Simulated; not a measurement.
Reactions of C₃H₆O₂ (`OCC1CO1`).

Program: an electronic-structure code. Geometries: PBE0-D4/def2-TZVP. ΔE: electronic, gas phase. CBS: MP2 limit from def2 TZ/QZ plus the TZ coupled-cluster correction, frozen cores. This one scheme is used for every species. Functionals use def2-TZVPP. B3LYP here is the variant with VWN-RPA as its local correlation; programs differ in this. For Ge outer-core shells are correlated without core-valence functions, which leaves a few kJ/mol of doubt a bond. Scalar relativity is left out up to krypton. Each species was taken in one conformer, which may not be the lowest.

```tsv
reaction	CCSD(T)/CBS(def2) (eV)
`OCC1CO1` + `CCF` → `OCCCF` + `C1CO1`	0.22
`OCC1CO1` + `BO` → `BOC1CO1` + CH₃OH	0.53
`OCC1CO1` + `[NH2][GeH3]` → `OC[NH][GeH3]` + `C1CO1`	?
`OCC1CO1` + `O=CO` → `O=COCC1CO1` + H₂O	-0.10
```

Fill in the missing values. (Best estimate.)

The program gave: `OCC1CO1` + `[NH2][GeH3]` → `OC[NH][GeH3]` + `C1CO1`: +0.33 eV.

Largest T1 diagnostic: 0.016, for `O=CO`.

Wall-clock times of runs on species here: PBE0-D4/def2-TZVP vibrational analysis (9 runs), 0.8 s to 2.9 min each. They ran on 2 to 4 threads of AMD EPYC or Arm Neoverse V2 (where recorded). Some shared hosts; development build.
